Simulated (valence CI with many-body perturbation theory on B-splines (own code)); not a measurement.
## Cm LXIII: electric-dipole lines

Calculated by valence CI with perturbative core correlation (CI+MBPT): six valence electrons over a frozen Dirac-Fock core [Ar] 3d10, a basis of 9 s, 9 p, 8 d, 6 f, 3 g, 1 h functions for each j, with the one-electron correlation potential Σ1, the two-electron term Σ2, the three-electron term Σ3, Breit, model QED; selected CI, second order for the rest, scaled by the run's own slope (own B-spline code, finite nucleus).

The last digits are not significant, and no measured levels were compared; by estimate large intervals hold to a few tenths of a per cent, small ones and those within an open d or f shell to about a per cent. Among the levels kept, up to 680 cm⁻¹ of a level comes from second order outside the variational space, and about a tenth of that is noise between levels of different J, which matters for small intervals.

Lines 151 to 183 of 183 in falling wavelength, among levels below 49.431 Ry, chosen from the strongest by gf and those to the six lowest levels. Wavelengths and rates use the calculated energies. Electric multipoles are in the length gauge with retardation, E1 and E2 with the static RPA response of the core. Weak lines are less certain than strong ones. Lines between different terms over intervals too small for the method are left out, as are lines whose strength nearly cancels. The highest levels of a list are the least certain.

Levels are named by their leading jj configuration (3d3/2^4 stands for four electrons in 3d with j = 3/2), which in mixed levels can hold well under half, so a name can repeat and another be missing. Letters in brackets count levels of one name in rising energy.

| λ vac (Å) | Upper | Lower | A (s⁻¹) | S (a.u.) |
| --- | --- | --- | --- | --- |
| 35.47 | (4s^2 4p1/2^2 4p3/2 4f5/2) J=2 | (4s^2 4p1/2^2 4p3/2 4d3/2) J=3 | 3.92e+10 | 4.32e-03 |
| 35.43 | (4s^2 4p1/2^2 4p3/2 4f5/2) J=2 | (4s^2 4p1/2^2 4p3/2 4d3/2) J=1 | 6.79e+11 | 7.45e-02 |
| 35.36 | (4s^2 4p1/2^2 4p3/2 4f5/2) J=3 | (4s^2 4p1/2^2 4p3/2 4d3/2) J=2 | 9.45e+11 | 1.44e-01 |
| 35.17 | (4s^2 4p1/2^2 4p3/2 4f5/2) J=1 | (4s^2 4p1/2^2 4p3/2 4d3/2) J=1 | 3.35e+11 | 2.16e-02 |
| 35.05 | (4s^2 4p1/2^2 4p3/2 4f5/2) J=1 | (4s^2 4p1/2^2 4p3/2 4d3/2) J=0 | 3.76e+11 | 2.40e-02 |
| 34.87 | (4s^2 4p1/2^2 4p3/2 4f5/2) J=2 | (4s^2 4p1/2^2 4p3/2 4d3/2) J=2 | 1.35e+11 | 1.42e-02 |
| 34.80 | (4s^2 4p1/2^2 4p3/2 4f5/2) J=4 | (4s^2 4p1/2^2 4p3/2 4d3/2) J=3 | 1.46e+12 | 2.73e-01 |
| 34.62 | (4s^2 4p1/2^2 4p3/2 4f5/2) J=1 | (4s^2 4p1/2^2 4p3/2 4d3/2) J=2 | 4.44e+10 | 2.73e-03 |
| 33.24 | (4s^2 4p1/2^2 4p3/2 4f7/2) J=3 | (4s^2 4p1/2^2 4p3/2 4d3/2) J=3 | 6.13e+09 | 7.78e-04 |
| 33.15 | (4s^2 4p1/2^2 4p3/2 4f7/2) J=4 | (4s^2 4p1/2^2 4p3/2 4d3/2) J=3 | 2.86e+11 | 4.63e-02 |
| 32.71 | (4s^2 4p1/2^2 4p3/2 4f7/2) J=3 | (4s^2 4p1/2^2 4p3/2 4d3/2) J=2 | 6.66e+09 | 8.05e-04 |
| 32.32 | (4s^2 4p1/2^2 4p3/2 4f7/2) J=2 | (4s^2 4p1/2^2 4p3/2 4d3/2) J=3 | 7.17e+09 | 5.98e-04 |
| 32.29 | (4s^2 4p1/2^2 4p3/2 4f7/2) J=2 | (4s^2 4p1/2^2 4p3/2 4d3/2) J=1 | 5.03e+09 | 4.18e-04 |
| 31.82 | (4s^2 4p1/2^2 4p3/2 4f7/2) J=2 | (4s^2 4p1/2^2 4p3/2 4d3/2) J=2 | 1.23e+09 | 9.75e-05 |
| 29.82 | (4s^2 4p1/2^2 4d5/2^2) J=4 | (4s^2 4p1/2^2 4p3/2 4d3/2) J=3 | 1.61e+10 | 1.89e-03 |
| 29.67 | (4s^2 4p1/2^2 4d5/2^2) J=2 | (4s^2 4p1/2^2 4p3/2 4d3/2) J=3 | 4.57e+08 | 2.95e-05 |
| 29.64 | (4s^2 4p1/2^2 4d5/2^2) J=2 | (4s^2 4p1/2^2 4p3/2 4d3/2) J=1 | 6.11e+06 | 3.92e-07 |
| 29.24 | (4s^2 4p1/2^2 4d5/2^2) J=2 | (4s^2 4p1/2^2 4p3/2 4d3/2) J=2 | 7.39e+08 | 4.56e-05 |
| 28.85 | (4s^2 4p1/2^2 4d5/2^2) J=0 | (4s^2 4p1/2^2 4p3/2 4d3/2) J=1 | 2.79e+08 | 3.31e-06 |
| 22.46 | (4s 4p1/2^2 4p3/2^3) J=2 | (4s^2 4p1/2^2 4p3/2^2) J=2 | 2.73e+12 | 7.63e-02 |
| 22.25 | (4s 4p1/2^2 4p3/2^3) J=1 | (4s^2 4p1/2^2 4p3/2^2) J=0 | 1.61e+12 | 2.62e-02 |
| 21.74 | (4s 4p1/2^2 4p3/2^3) J=1 | (4s^2 4p1/2^2 4p3/2^2) J=2 | 3.54e+12 | 5.38e-02 |
| 20.66 | (4s^2 4p1/2 4p3/2^2 4d3/2) J=1 [a] | (4s^2 4p1/2^2 4p3/2^2) J=0 | 1.43e+11 | 1.87e-03 |
| 20.23 | (4s^2 4p1/2 4p3/2^2 4d3/2) J=2 [a] | (4s^2 4p1/2^2 4p3/2^2) J=2 | 8.66e+09 | 1.77e-04 |
| 20.22 | (4s^2 4p1/2 4p3/2^2 4d3/2) J=1 [a] | (4s^2 4p1/2^2 4p3/2^2) J=2 | 3.05e+11 | 3.73e-03 |
| 20.04 | (4s^2 4p1/2 4p3/2^2 4d3/2) J=3 [a] | (4s^2 4p1/2^2 4p3/2^2) J=2 | 1.22e+11 | 3.39e-03 |
| 19.61 | (4s^2 4p1/2 4p3/2^2 4d3/2) J=2 [b] | (4s^2 4p1/2^2 4p3/2^2) J=2 | 4.92e+11 | 9.15e-03 |
| 19.49 | (4s^2 4p1/2 4p3/2^2 4d3/2) J=1 [b] | (4s^2 4p1/2^2 4p3/2^2) J=0 | 1.12e+11 | 1.22e-03 |
| 19.24 | (4s^2 4p1/2 4p3/2^2 4d3/2) J=3 [b] | (4s^2 4p1/2^2 4p3/2^2) J=2 | 9.47e+12 | 2.33e-01 |
| 19.19 | (4s^2 4p1/2 4p3/2^2 4d3/2) J=1 [c] | (4s^2 4p1/2^2 4p3/2^2) J=0 | 1.11e+13 | 1.16e-01 |
| 19.17 | (4s^2 4p1/2 4p3/2^2 4d3/2) J=2 [c] | (4s^2 4p1/2^2 4p3/2^2) J=2 | 1.13e+13 | 1.97e-01 |
| 19.10 | (4s^2 4p1/2 4p3/2^2 4d3/2) J=1 [b] | (4s^2 4p1/2^2 4p3/2^2) J=2 | 1.34e+13 | 1.38e-01 |
| 18.81 | (4s^2 4p1/2 4p3/2^2 4d3/2) J=1 [c] | (4s^2 4p1/2^2 4p3/2^2) J=2 | 3.03e+11 | 2.99e-03 |

Timing: the calculation behind this took 14 min (wall time) on one thread of Intel Xeon at 2.3 GHz. The host was shared, so the time is rough.
